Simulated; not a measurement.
Mn(bpy)Cl2 (C10H8Cl2MnN2). The state is a sextet with charge 0. Geometry PBE-D4/def2-SVP; atoms count from 1.

```xyz
23

Mn   -2.1971    0.0021   -1.2269
N    -0.0646   -0.1392   -1.5445
C     0.4692   -0.4784   -2.7349
C     1.8185   -0.8100   -2.8824
C     2.6366   -0.8257   -1.7388
C     2.0758   -0.5144   -0.4964
C     0.7124   -0.1675   -0.4260
C     0.0114    0.1676    0.8300
C     0.6672    0.5119    2.0281
C    -0.0958    0.8234    3.1576
C    -1.4987    0.8093    3.0612
C    -2.0814    0.4803    1.8345
N    -1.3485    0.1410    0.7553
H    -0.2359   -0.5032   -3.5815
H     2.2169   -1.0604   -3.8758
H     3.6998   -1.0986   -1.8136
H     2.6845   -0.5626    0.4170
H     1.7642    0.5580    2.0673
H     0.3986    1.0945    4.1023
H    -2.1350    1.0592    3.9218
H    -3.1721    0.5069    1.6784
Cl   -2.7287   -1.7356   -2.5467
Cl   -3.5973    1.7415   -0.9860
```

Single mean-field runs in def2-TZVP are fitted with def2-universal-jkfit.

**Question.** Estimate the Mulliken populations from the PBE0/def2-TZVP orbitals of the program.

**Answer.** 
```tsv
atom	charge (e)	spin (α − β)	d electrons
Mn1	0.69	4.82	5.39
N2	-0.22	-0.02	–
C3	-0.04	0.03	–
C4	-0.08	-0.01	–
C5	-0.10	0.02	–
C6	-0.18	-0.01	–
C7	0.22	0.02	–
C8	0.22	0.02	–
C9	-0.18	-0.01	–
C10	-0.10	0.02	–
C11	-0.08	-0.01	–
C12	-0.04	0.03	–
N13	-0.22	-0.02	–
H14	0.17	0.00	–
H15	0.15	0.00	–
H16	0.15	0.00	–
H17	0.13	0.00	–
H18	0.13	0.00	–
H19	0.15	0.00	–
H20	0.15	0.00	–
H21	0.17	0.00	–
Cl22	-0.54	0.06	–
Cl23	-0.54	0.06	–
```
Mulliken values depend strongly on the basis.

**Question.** Where does the spin sit?

**Answer.** Summed by element: Mn 4.82, N -0.05, C 0.10, H 0.01, Cl 0.13, of 5 unpaired in all. Largest on single atoms: Mn1 4.82, Cl23 0.06, Cl22 0.06.

**Question.** And the Mayer bond orders between heavy atoms (over 0.3)?

**Answer.** Mn1–N2 0.36 (2.16 Å); Mn1–N13 0.36 (2.16 Å); Mn1–Cl22 0.80 (2.25 Å); Mn1–Cl23 0.80 (2.25 Å); N2–C3 1.44 (1.35 Å); N2–C7 1.22 (1.36 Å); C3–C4 1.43 (1.40 Å); C4–C5 1.43 (1.41 Å); C5–C6 1.47 (1.40 Å); C6–C7 1.41 (1.41 Å); C7–C8 1.01 (1.48 Å); C8–C9 1.41 (1.41 Å); C8–N13 1.22 (1.36 Å); C9–C10 1.47 (1.40 Å); C10–C11 1.43 (1.41 Å); C11–C12 1.43 (1.40 Å); C12–N13 1.44 (1.35 Å).
